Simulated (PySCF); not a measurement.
PySCF job for Al(F)(SH)2 (AlFH2S2), SMILES [F][Al]([SH])[SH], PBE0/def2-TZVPD. Geometry optimised at B3LYP-D3(BJ)/def2-SVP. The values are those of a single conformer.

```python
import numpy as np
from pyscf import gto, scf, dft, lo
from pyscf.data import radii
from pyscf.prop.polarizability import rks as pol

mol = gto.M(
    atom='''
    Al   -0.36839497   -0.00380565    0.00000000
    F    -2.03044761    0.07165586   -0.00000000
    S     0.77290180    1.85146026   -0.00000000
    H    -0.34358453    2.61911731   -0.00000000
    S     0.57603929   -1.96275497   -0.00000000
    H     1.82369038   -1.43383123   -0.00000000
    ''',
    basis='def2-TZVPD',
    charge=0,
    spin=0,
    symmetry=True,
    max_memory=1600,
    verbose=4,
)
mf = dft.RKS(mol, xc='pbe0').density_fit(auxbasis='def2-universal-jkfit')
mf.grids.level = 3
mf.conv_tol = 1e-10
mf.max_cycle = 100
mf.kernel()
mf.analyze()

# [left out here: the lines that compute and print the populations, bond orders and multipoles]
```

Output:

```
PySCF version 2.14.0

[INPUT] verbose = 4
[INPUT] num. atoms = 6
[INPUT] num. electrons = 56
[INPUT] charge = 0
[INPUT] spin (= nelec alpha-beta = 2S) = 0
[INPUT] symmetry True subgroup None
[INPUT] Mole.unit = angstrom
[INPUT] Symbol           X                Y                Z      unit          X                Y                Z       unit  Magmom
[INPUT]  1 Al    -0.368394970000  -0.003805650000   0.000000000000 AA   -0.696165598967  -0.007191636226   0.000000000000 Bohr   0.0
[INPUT]  2 F     -2.030447610000   0.071655860000   0.000000000000 AA   -3.836989893178   0.135409950620   0.000000000000 Bohr   0.0
[INPUT]  3 S      0.772901800000   1.851460260000   0.000000000000 AA    1.460572723183   3.498752821916   0.000000000000 Bohr   0.0
[INPUT]  4 H     -0.343584530000   2.619117310000   0.000000000000 AA   -0.649280662337   4.949414404008   0.000000000000 Bohr   0.0
[INPUT]  5 S      0.576039290000  -1.962754970000   0.000000000000 AA    1.088556495089  -3.709069342929   0.000000000000 Bohr   0.0
[INPUT]  6 H      1.823690380000  -1.433831230000   0.000000000000 AA    3.446275354204  -2.709548333548   0.000000000000 Bohr   0.0

nuclear repulsion = 244.661123783443
point group symmetry = Cs
symmetry origin: [6.41157077e-09 3.37451202e-10 0.00000000e+00]
symmetry axis x: [1.00000000e+00 8.22320612e-10 0.00000000e+00]
symmetry axis y: [-8.22320612e-10  1.00000000e+00  0.00000000e+00]
symmetry axis z: [0. 0. 1.]
num. orbitals of irrep A' = 132
num. orbitals of irrep A" = 61
number of shells = 71
number of NR pGTOs = 290
number of NR cGTOs = 193
basis = def2-TZVPD
ecp = {}


[settings echo left out]
init E= -1139.70632292981
HOMO (A") = -0.310998880329054  LUMO (A') = -0.0824898870432962  gap/eV = 6.21805
cycle= 1 E= -1139.542918981  delta_E= 0.163  |g|= 0.658  |ddm|= 2.11
HOMO (A") = -0.268832578528617  LUMO (A') = -0.0393805280659237  gap/eV = 6.24371
cycle= 2 E= -1139.41649536553  delta_E= 0.126  |g|= 1.15  |ddm|= 1.07
[...]
MO #138 (A" #45), energy= 1.90440669309501 occ= 0
MO #139 (A' #94), energy= 1.94503442690614 occ= 0
MO #140 (A" #46), energy= 1.96751754405175 occ= 0
MO #141 (A' #95), energy= 1.98638848952837 occ= 0
MO #142 (A' #96), energy= 2.00492425520414 occ= 0
MO #143 (A' #97), energy= 2.04043592318564 occ= 0
MO #144 (A" #47), energy= 2.05476108691042 occ= 0
MO #145 (A' #98), energy= 2.08765267871332 occ= 0
MO #146 (A" #48), energy= 2.16446343505358 occ= 0
MO #147 (A' #99), energy= 2.17316790789067 occ= 0
MO #148 (A' #100), energy= 2.18583845810677 occ= 0
MO #149 (A" #49), energy= 2.18993396961679 occ= 0
MO #150 (A" #50), energy= 2.21179441542875 occ= 0
MO #151 (A' #101), energy= 2.25247035046293 occ= 0
MO #152 (A" #51), energy= 2.31644627011081 occ= 0
MO #153 (A' #102), energy= 2.32626222566598 occ= 0
MO #154 (A' #103), energy= 2.33061548226918 occ= 0
MO #155 (A' #104), energy= 2.40848412253595 occ= 0
MO #156 (A" #52), energy= 2.41023995700695 occ= 0
MO #157 (A' #105), energy= 2.54348016037996 occ= 0
MO #158 (A' #106), energy= 2.70367177630462 occ= 0
MO #159 (A' #107), energy= 2.74127848307109 occ= 0
MO #160 (A' #108), energy= 2.78099400626682 occ= 0
MO #161 (A' #109), energy= 2.78564202376917 occ= 0
MO #162 (A' #110), energy= 2.82579578456182 occ= 0
MO #163 (A' #111), energy= 3.00331795927906 occ= 0
MO #164 (A' #112), energy= 3.03400204760397 occ= 0
MO #165 (A" #53), energy= 3.43317890999392 occ= 0
MO #166 (A' #113), energy= 3.65115304360941 occ= 0
MO #167 (A' #114), energy= 3.83931659965049 occ= 0
MO #168 (A' #115), energy= 4.29243330866169 occ= 0
MO #169 (A" #54), energy= 6.90154939065579 occ= 0
MO #170 (A' #116), energy= 6.90262501697967 occ= 0
MO #171 (A" #55), energy= 6.91452053528955 occ= 0
MO #172 (A' #117), energy= 6.92170426895345 occ= 0
MO #173 (A" #56), energy= 6.95554291353127 occ= 0
MO #174 (A' #118), energy= 6.9615675322959 occ= 0
MO #175 (A' #119), energy= 6.98235588886841 occ= 0
MO #176 (A' #120), energy= 7.92584180366644 occ= 0
MO #177 (A" #57), energy= 8.51071416106458 occ= 0
MO #178 (A' #121), energy= 8.53042283448777 occ= 0
MO #179 (A" #58), energy= 8.57373839259368 occ= 0
MO #180 (A' #122), energy= 8.66125604797267 occ= 0
MO #181 (A' #123), energy= 8.81567642063496 occ= 0
MO #182 (A" #59), energy= 8.96893580816017 occ= 0
MO #183 (A" #60), energy= 8.98390434076697 occ= 0
MO #184 (A' #124), energy= 9.08828031972287 occ= 0
MO #185 (A' #125), energy= 9.16578595469979 occ= 0
MO #186 (A" #61), energy= 9.27419296806261 occ= 0
MO #187 (A' #126), energy= 9.28977331947025 occ= 0
MO #188 (A' #127), energy= 9.31041268618737 occ= 0
MO #189 (A' #128), energy= 9.64534361163172 occ= 0
MO #190 (A' #129), energy= 9.78778340737399 occ= 0
MO #191 (A' #130), energy= 19.1952289851859 occ= 0
MO #192 (A' #131), energy= 19.3004183150858 occ= 0
MO #193 (A' #132), energy= 57.2828270724628 occ= 0
 ** Mulliken pop on meta-lowdin orthogonal AOs  **
 ** Mulliken pop  **
pop of  0 Al 1s           1.99997
pop of  0 Al 2s           1.99939
pop of  0 Al 3s           0.69845
pop of  0 Al 4s           0.00719
pop of  0 Al 5s           0.00016
pop of  0 Al 6s           0.00045
pop of  0 Al 2px          1.99988
pop of  0 Al 2py          1.99986
pop of  0 Al 2pz          1.99984
pop of  0 Al 3px          0.36005
pop of  0 Al 3py          0.52616
pop of  0 Al 3pz          0.35032
pop of  0 Al 4px          0.00959
pop of  0 Al 4py          0.01106
pop of  0 Al 4pz          0.00284
pop of  0 Al 5px          0.00081
pop of  0 Al 5py          0.00102
pop of  0 Al 5pz          0.00056
pop of  0 Al 6px          0.00075
pop of  0 Al 6py          0.00029
pop of  0 Al 6pz          0.00004
pop of  0 Al 3dxy         0.00941
pop of  0 Al 3dyz         0.01179
pop of  0 Al 3dz^2        0.00306
pop of  0 Al 3dxz         0.01146
pop of  0 Al 3dx2-y2      0.00429
pop of  0 Al 4dxy         0.00170
pop of  0 Al 4dyz         0.00002
pop of  0 Al 4dz^2        0.00025
pop of  0 Al 4dxz         0.00030
pop of  0 Al 4dx2-y2      0.00194
pop of  0 Al 5dxy         0.00361
pop of  0 Al 5dyz         0.00069
pop of  0 Al 5dz^2        0.00032
pop of  0 Al 5dxz         0.00113
pop of  0 Al 5dx2-y2      0.00401
pop of  0 Al 4f-3         0.00147
pop of  0 Al 4f-2         0.00039
pop of  0 Al 4f-1         0.00086
pop of  0 Al 4f+0         0.00172
pop of  0 Al 4f+1         0.00047
pop of  0 Al 4f+2         0.00051
pop of  0 Al 4f+3         0.00119
pop of  1 F 1s            1.99997
pop of  1 F 2s            1.83776
pop of  1 F 3s            0.00118
pop of  1 F 4s            0.00066
pop of  1 F 5s            0.00062
pop of  1 F 6s            0.00037
pop of  1 F 2px           1.85000
pop of  1 F 2py           1.92434
pop of  1 F 2pz           1.91066
pop of  1 F 3px           0.00098
pop of  1 F 3py           0.00402
pop of  1 F 3pz           0.00308
pop of  1 F 4px           0.00112
pop of  1 F 4py           0.00115
pop of  1 F 4pz           0.00086
pop of  1 F 5px           0.00045
pop of  1 F 5py           0.00102
pop of  1 F 5pz           0.00106
pop of  1 F 3dxy          0.00162
pop of  1 F 3dyz          0.00005
pop of  1 F 3dz^2         0.00099
pop of  1 F 3dxz          0.00190
pop of  1 F 3dx2-y2       0.00304
pop of  1 F 4dxy          0.00051
pop of  1 F 4dyz          0.00015
pop of  1 F 4dz^2         0.00041
pop of  1 F 4dxz          0.00073
pop of  1 F 4dx2-y2       0.00105
pop of  1 F 5dxy          0.00008
pop of  1 F 5dyz          0.00031
pop of  1 F 5dz^2         0.00020
pop of  1 F 5dxz          0.00011
pop of  1 F 5dx2-y2       0.00017
pop of  1 F 4f-3          0.00003
pop of  1 F 4f-2          0.00000
pop of  1 F 4f-1          0.00000
pop of  1 F 4f+0          0.00001
pop of  1 F 4f+1          0.00003
pop of  1 F 4f+2          0.00002
pop of  1 F 4f+3          0.00006
pop of  2 S 1s            1.99999
pop of  2 S 2s            1.99974
pop of  2 S 3s            1.69466
pop of  2 S 4s            0.00214
pop of  2 S 5s            0.00091
pop of  2 S 6s            0.00031
pop of  2 S 2px           1.99990
pop of  2 S 2py           1.99989
pop of  2 S 2pz           1.99993
pop of  2 S 3px           1.43506
pop of  2 S 3py           1.32522
pop of  2 S 3pz           1.83822
pop of  2 S 4px           0.00273
pop of  2 S 4py           0.00582
pop of  2 S 4pz           0.00131
pop of  2 S 5px           0.00053
pop of  2 S 5py           0.00047
pop of  2 S 5pz           0.00057
pop of  2 S 6px           0.00019
pop of  2 S 6py           0.00032
pop of  2 S 6pz           0.00039
pop of  2 S 7px           0.00009
pop of  2 S 7py           0.00023
pop of  2 S 7pz           0.00003
pop of  2 S 3dxy          0.01120
pop of  2 S 3dyz          0.00157
pop of  2 S 3dz^2         0.00670
pop of  2 S 3dxz          0.00465
pop of  2 S 3dx2-y2       0.00555
pop of  2 S 4dxy          0.00132
pop of  2 S 4dyz          0.00024
pop of  2 S 4dz^2         0.00048
pop of  2 S 4dxz          0.00048
pop of  2 S 4dx2-y2       0.00045
pop of  2 S 5dxy          0.00017
pop of  2 S 5dyz          0.00018
pop of  2 S 5dz^2         0.00025
pop of  2 S 5dxz          0.00012
pop of  2 S 5dx2-y2       0.00014
pop of  2 S 4f-3          0.00017
pop of  2 S 4f-2          0.00001
pop of  2 S 4f-1          0.00028
pop of  2 S 4f+0          0.00049
pop of  2 S 4f+1          0.00054
pop of  2 S 4f+2          0.00002
pop of  2 S 4f+3          0.00027
pop of  3 H 1s            0.85431
pop of  3 H 2s            0.00690
pop of  3 H 3s            0.00123
pop of  3 H 2px           0.00192
pop of  3 H 2py           0.00238
pop of  3 H 2pz           0.00180
pop of  3 H 3px           0.00131
pop of  3 H 3py           0.00023
pop of  3 H 3pz           0.00023
pop of  4 S 1s            1.99999
pop of  4 S 2s            1.99974
pop of  4 S 3s            1.69495
pop of  4 S 4s            0.00217
pop of  4 S 5s            0.00091
pop of  4 S 6s            0.00031
pop of  4 S 2px           1.99988
pop of  4 S 2py           1.99991
pop of  4 S 2pz           1.99993
pop of  4 S 3px           1.16665
pop of  4 S 3py           1.57815
pop of  4 S 3pz           1.83677
pop of  4 S 4px           0.00831
pop of  4 S 4py           0.00105
pop of  4 S 4pz           0.00131
pop of  4 S 5px           0.00022
pop of  4 S 5py           0.00065
pop of  4 S 5pz           0.00060
pop of  4 S 6px           0.00013
pop of  4 S 6py           0.00021
pop of  4 S 6pz           0.00040
pop of  4 S 7px           0.00010
pop of  4 S 7py           0.00015
pop of  4 S 7pz           0.00004
pop of  4 S 3dxy          0.01049
pop of  4 S 3dyz          0.00642
pop of  4 S 3dz^2         0.00683
pop of  4 S 3dxz          0.00010
pop of  4 S 3dx2-y2       0.00687
pop of  4 S 4dxy          0.00020
pop of  4 S 4dyz          0.00064
pop of  4 S 4dz^2         0.00044
pop of  4 S 4dxz          0.00017
pop of  4 S 4dx2-y2       0.00155
pop of  4 S 5dxy          0.00015
pop of  4 S 5dyz          0.00014
pop of  4 S 5dz^2         0.00014
pop of  4 S 5dxz          0.00014
pop of  4 S 5dx2-y2       0.00019
pop of  4 S 4f-3          0.00011
pop of  4 S 4f-2          0.00003
pop of  4 S 4f-1          0.00054
pop of  4 S 4f+0          0.00049
pop of  4 S 4f+1          0.00027
pop of  4 S 4f+2          0.00001
pop of  4 S 4f+3          0.00030
pop of  5 H 1s            0.86074
pop of  5 H 2s            0.00662
pop of  5 H 3s            0.00118
pop of  5 H 2px           0.00366
pop of  5 H 2py           0.00089
pop of  5 H 2pz           0.00185
pop of  5 H 3px           0.00021
pop of  5 H 3py           0.00171
pop of  5 H 3pz           0.00016
 [note: PySCF takes these on meta-Lowdin orbitals]
 ** Mulliken atomic charges  **
charge of    0Al =      0.97073
charge of    1F =     -0.55077
charge of    2S =     -0.34392
charge of    3H =      0.12971
charge of    4S =     -0.32874
charge of    5H =      0.12298
Dipole moment(X, Y, Z, Debye):  1.03661,  0.60393,  0.00000
Mulliken charges [ 0.6026 -0.2809 -0.4101  0.2521 -0.4006  0.237 ] spin [0. 0. 0. 0. 0. 0.]
lowdin charges [-0.1975 -0.2438  0.4136 -0.1939  0.4209 -0.1994] spin [0. 0. 0. 0. 0. 0.]
meta_lowdin charges [ 0.9707 -0.5508 -0.3439  0.1297 -0.3287  0.123 ] spin [0. 0. 0. 0. 0. 0.]
IAO charges [ 1.066  -0.5754 -0.3757  0.1267 -0.3615  0.1199] spin [0. 0. 0. 0. 0. 0.]
bond order Al1-F2: Mayer 1.044, Wiberg (Lowdin) 1.721
bond order Al1-S3: Mayer 1.177, Wiberg (Lowdin) 1.642
bond order F2-S3: Mayer 0.005, Wiberg (Lowdin) 0.180
bond order Al1-H4: Mayer 0.020, Wiberg (Lowdin) 0.250
bond order S3-H4: Mayer 0.886, Wiberg (Lowdin) 1.400
bond order Al1-S5: Mayer 1.178, Wiberg (Lowdin) 1.657
bond order F2-S5: Mayer 0.005, Wiberg (Lowdin) 0.181
bond order S3-S5: Mayer 0.032, Wiberg (Lowdin) 0.227
bond order Al1-H6: Mayer 0.027, Wiberg (Lowdin) 0.257
bond order S5-H6: Mayer 0.890, Wiberg (Lowdin) 1.400
dipole / D [1.0366 0.6039 0.    ] traceless quadrupole (Buckingham) / D A [[-2.2385 -3.9312  0.    ]
 [-3.9312  0.3465  0.    ]
 [ 0.      0.      1.8921]]
ESP charges [ 0.6333 -0.3233 -0.3777  0.1947 -0.2974  0.1704]
Isotropic polarizability 67.5940540096
Polarizability anisotropy 25.3647624456
```

The run converged.

Cost: roughly 50 core-seconds.
